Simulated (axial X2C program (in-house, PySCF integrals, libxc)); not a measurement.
RaH: cheaper levels and CCSD(T), 2c

Computed with an in-house relativistic program for diatomic molecules. Two-component (2c) means X2C with spin–orbit coupling and atomic mean-field two-electron Coulomb and Gaunt terms. Basis: Ra dyall-cv3z [15s17p11d7f1g], H dyall-v3z [6s2p1d] (cores contracted in-house); Gaussian nuclei, density fitting, unrestricted open shells. Masses: Ra 226.025 u, H 1.008 u.

State: Ω = 1/2 (⟨Sz⟩ = 0.50, ⟨Lz⟩ = 0.00 at HF); fragments Ra + H.

```json
{"level": "PBE0", "Re (Å)": "2.319", "ωe (cm⁻¹)": "1125.2", "De (eV)": "1.75"}
{"level": "HF", "Re (Å)": "2.398", "ωe (cm⁻¹)": "1088.6", "De (eV)": "1.31"}
{"level": "MP2", "Re (Å)": "2.329", "ωe (cm⁻¹)": "1131.7", "De (eV)": "1.43"}
{"level": "CCSD", "Re (Å)": "2.348", "ωe (cm⁻¹)": "1101.3", "De (eV)": "1.66"}
{"level": "BP86", "Re (Å)": "2.327", "ωe (cm⁻¹)": "1093.3", "De (eV)": "1.87"}
```

Correlated methods: 11 electrons correlated (number of frozen shells: Ra 5 s, 4 p, 3 d, 1 f; H none), 233 virtual spin orbitals or spinors in MP2, 90 natural virtuals in coupled cluster.

CCSD(T), same Hamiltonian and basis:

Re = 2.345 Å, ωe = 1100.2 cm⁻¹, De = 1.61 eV; T1 = 0.016 (Lee–Taylor normalisation).

Task: Give the differences from CCSD(T) in the columns below.

Result: 

```json
{"level": "PBE0", "ΔRe (Å)": "-0.026", "Δωe (cm⁻¹)": "25", "ΔDe (eV)": "0.14"}
{"level": "HF", "ΔRe (Å)": "0.053", "Δωe (cm⁻¹)": "-12", "ΔDe (eV)": "-0.30"}
{"level": "MP2", "ΔRe (Å)": "-0.016", "Δωe (cm⁻¹)": "32", "ΔDe (eV)": "-0.18"}
{"level": "CCSD", "ΔRe (Å)": "0.003", "Δωe (cm⁻¹)": "1", "ΔDe (eV)": "0.05"}
{"level": "BP86", "ΔRe (Å)": "-0.018", "Δωe (cm⁻¹)": "-7", "ΔDe (eV)": "0.26"}
```

Occupations by symmetry block were frozen at the best pattern of an incomplete PBE0 search. Dissociation energies refer to the lowest single-determinant-based atoms at the same level and basis. Density functionals use the spin component along the axis (collinear). CCSD and (T) use frozen natural virtuals with an MP2 correction for the truncation; (T) itself is uncorrected, so its De runs slightly low.

Time and hardware: 5 timed runs behind this (inputs of 2 atoms) took 3 to 47 s of wall time each (median 7 s), on one thread of AMD EPYC 7B13 (Zen 3). The hosts were shared with other jobs.
